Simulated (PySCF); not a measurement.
Fr⁴⁷⁺: ionisation energy

Fr⁴⁷⁺ [Kr] 4d4 (5D) → Fr⁴⁸⁺ [Kr] 4d3 (4F), as a difference of total energies. Calculation: PySCF 2.14, in an uncontracted even-tempered set (18 s from 5.9 bohr⁻², ratio 2.5; 14 p from 7.6 bohr⁻², ratio 2.5; 8 d from 7.6 bohr⁻², ratio 2.5; 4 f from 33 bohr⁻², ratio 2.7; 3 g from 49 bohr⁻², ratio 2.7); scalar relativity by spin-free X2C-1e. Correlated levels: outer shells: [Ar] 3d10 frozen; virtual orbitals above 40 to 60 times the deepest correlated orbital energy dropped. The calculations carry no spin-orbit coupling.

| method | ionisation energy (eV) |
| --- | --- |
| UHF | 2543.4 |
| MP2 (outer shells) | 2543.5 |
| SCS-MP2 (outer shells) | 2543.3 |
| CCSD (outer shells) | 2543.4 |
| CCSD(T) (outer shells) | 2543.4 |

Spin-orbit coupling is strong in these open shells (close to jj coupling). The scalar numbers leave it out and a first-order estimate fails, so it can dominate the gap to the real levels.

Breit and QED terms and the two-electron picture change are absent.

For comparison: 2564 ± 4 eV (theoretical estimate listed by NIST; NIST Atomic Spectra Database, ionization energies).
